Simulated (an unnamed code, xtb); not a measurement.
One start, two levels: CH8NSi2 (charge +1), drawn as C[SiH2][SiH+]N.

```xyz
12

Si     0.7097    -0.2517     0.7143
Si    -0.4489     0.7650    -0.9007
N      0.1474     2.3012    -1.5954
C     -0.1734    -1.8171     1.2174
H      0.8210     0.6432     1.8754
H      2.0532    -0.5845     0.2183
H     -1.7011     0.1713    -1.3918
H     -0.6124     3.0057    -1.4651
H      0.2489     2.1475    -2.6234
H      0.4013    -2.3233     2.0198
H     -0.2582    -2.4916     0.3408
H     -1.1874    -1.5656     1.5904
```
Charge +1, spin multiplicity 1.

With GFN2-xTB (xtb) the first stationary point (saddle of order 1 or more (379i, 19i cm⁻¹; values under 20i may be noise); Cs, probably held by the symmetry of the start) lies 12.3 kcal/mol below the start; after following the imaginary mode down by a further 6.89 kcal/mol, the intended bonds are there; point group C1.

Q: What does PBE-D3(BJ)/def2-TZVP, restricted (unnamed code) give from the same start?

A: The same connectivity: the first stationary point (minimum) lies 33.8 kcal/mol below the start; the intended bonds are there; point group C1.
Bonds (Å): Si1–Si2 2.370, Si1–C4 1.867, Si1–H5 1.491, Si1–H6 1.493, Si2–N3 1.669, Si2–H7 1.490, N3–H8 1.020, N3–H9 1.021, C4–H10 1.101, C4–H11 1.098, C4–H12 1.098; angles (°): Si2–Si1–C4 109.8, Si2–Si1–H5 101.6, Si2–Si1–H6 100.1, C4–Si1–H5 116.4, C4–Si1–H6 115.2, H5–Si1–H6 111.5, Si1–Si2–N3 121.2, Si1–Si2–H7 129.6, N3–Si2–H7 109.3, Si2–N3–H8 123.7, Si2–N3–H9 123.9, H8–N3–H9 112.5, Si1–C4–H10 107.7, Si1–C4–H11 111.6 (the first ones only).  Bonds are judged by distance (1.2 times the sum of covalent radii, 1.32 for bridging hydrogen, 1.5 where pieces are held stiffly; atoms across a flat four-ring of two O, N, S or halogen bridges, and doubly bridged s-block atoms, are not joined).
